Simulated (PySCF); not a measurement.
The aim was a calculation of H$_{5}$GeSi, doublet, geometry from GFN2-xTB with B3LYP/6-31G run with PySCF.

Input for PySCF:
```python
from pyscf import gto, scf, dft

mol = gto.Mole()
mol.atom = '''
Si    1.58255728   -0.14883064    0.22848526
Ge   -0.70737659    0.06516866   -0.06935058
H     2.35711363    0.97278161   -0.30935075
H     2.14741312   -1.38590867   -0.31683571
H    -1.50411796   -0.31898370    1.14733016
H    -1.16165919    1.47053600   -0.33975223
H    -1.35850081   -0.74019347
'''
mol.basis = '6-31g'
mol.charge = 0
mol.spin = 1
mol.verbose = 4
mol.build()

mf = dft.UKS(mol)
mf.xc = 'b3lyp'
mf.kernel()
mf.analyze()
```

The log (banner, timings and long lists left out):

```
Traceback (most recent call last):
  File "input.py", line 17, in <module>
  File "site-packages/pyscf/gto/mole.py", line 2558, in build
  File "site-packages/pyscf/gto/mole.py", line 394, in format_atom
  File "site-packages/pyscf/gto/mole.py", line 394, in <listcomp>
  File "site-packages/pyscf/gto/mole.py", line 372, in str2atm
ValueError: Coordinates error in H    -1.35850081   -0.74019347
```

Q: Diagnose this run.

A: The z coordinate of atom 7 was lost. The program stops before any SCF cycle: `ValueError: Coordinates error in H    -1.35850081   -0.74019347`. Mend: give three coordinates.
```diff
 mol.atom = '''
-Si    1.58255728   -0.14883064    0.22848526
-Ge   -0.70737659    0.06516866   -0.06935058
-H     2.35711363    0.97278161   -0.30935075
-H     2.14741312   -1.38590867   -0.31683571
-H    -1.50411796   -0.31898370    1.14733016
-H    -1.16165919    1.47053600   -0.33975223
-H    -1.35850081   -0.74019347
+    Si    1.582557   -0.148831    0.228485
+    Ge   -0.707377    0.065169   -0.069351
+    H     2.357114    0.972782   -0.309351
+    H     2.147413   -1.385909   -0.316836
+    H    -1.504118   -0.318984    1.147330
+    H    -1.161659    1.470536   -0.339752
+    H    -1.358501   -0.740193   -1.160966
 '''
```
The mended run converges to -2369.10186 Eh.
